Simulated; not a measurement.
Fractional charge and spin in the 6d shell of roentgenium: the spin-up occupation runs from 4 to 5 and the spin-down occupation from 4 to 5; the fullest corner is Rg, [Rn] 5f14 7s(up 0.5, down 0.5) 6d(up 5, down 5). Calculated with a radial shooting solver on a logarithmic mesh with Libxc functionals: scalar-relativistic Kohn-Sham, r2SCAN, spin-polarised, spherical densities, finite nucleus; meta-GGA in the generalised Kohn-Sham scheme; Fermi nuclear charge, rms radius of each element as measured or else 0.836 A^(1/3) + 0.57 fm. Energy (eV) minus the two flat planes that join the four corners (they meet along the diagonal where the two added fractions sum to one electron); zero is where a piecewise linear energy would lie.

\begin{tabular}{lrrr}
down \ up & 4 & 4.5 & 5 \\ \hline
4 & 0.000 & -1.337 & 0.000 \\
4.5 & -1.337 & 0.183 & -1.188 \\
5 & 0.000 & -1.188 & 0.000 \\
\end{tabular}

Corners above the fullest one (they belong to Rg+ and the next ion): (up 5, down 4) 11.190 eV, (up 4, down 5) 11.190 eV, (up 4, down 4) 33.230 eV. With half an added electron in each spin the energy lies 0.183 eV from the planes, and with half an added electron in spin up alone -1.337 eV. The planes are only a guide here: the flat-plane condition holds for ground states with one frontier orbital, while this shell is degenerate and averaged over m.

Cost: 6 timed runs behind this took 0.41 to 5.6 s of wall time each (median 0.43 s), on one thread (processor not recorded).
